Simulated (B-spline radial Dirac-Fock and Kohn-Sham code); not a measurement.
Level of theory: relaxed Dirac-Fock hole states (ΔSCF) with Breit and QED corrections and a finite nucleus; a radial atomic solver. Correlation and solid-state effects are left out.

**Question.** An atom or ion in its tabulated ground configuration has these computed binding energies (the last is its least bound level). Which is it?

| level | binding energy (eV) |
| --- | --- |
| K | 107437.5 |
| L1 | 24682.8 |
| L2 | 24008.7 |
| M1 | 9832.6 |
| M2,3 | 9062.8 |

**Answer.** Fr⁷¹⁺: Z = 87 with 16 electrons, [Ne] 3s2 3p4. The hydrogen-like estimate √(E/Ry) = 88.9 for the K level lies 1.9 above Z (screening lowers it, relativity raises it); the outermost level, at 9062.8 eV, fixes the charge.

**Question.** An atom or ion in its tabulated ground configuration has these computed binding energies (the last is its least bound level). Which is it?

| level | binding energy (eV) |
| --- | --- |
| L3 | 21870.3 |
| N5 | 1094.6 |
| N6 | 665.5 |
| N7 | 645.2 |
| O2 | 425.6 |
| O5 | 170.8 |
| O7 | 23.88 |

**Answer.** No²⁺: Z = 102 with 100 electrons, [Rn] 5f14.

**Question.** Identify the element and charge state from the binding energies below (tabulated ground configuration; the least bound level is included).

```csv
level,binding energy (eV)
1s,88673.7
2s,20161.8
2p3/2,17606.0
3s,8072.9
3p,7522.8
```

**Answer.** Hg⁶⁵⁺: Z = 80 with 15 electrons, [Ne] 3s2 3p3. The hydrogen-like estimate √(E/Ry) = 80.7 for the K level lies 0.7 above Z (screening lowers it, relativity raises it); the outermost level, at 7522.8 eV, fixes the charge.
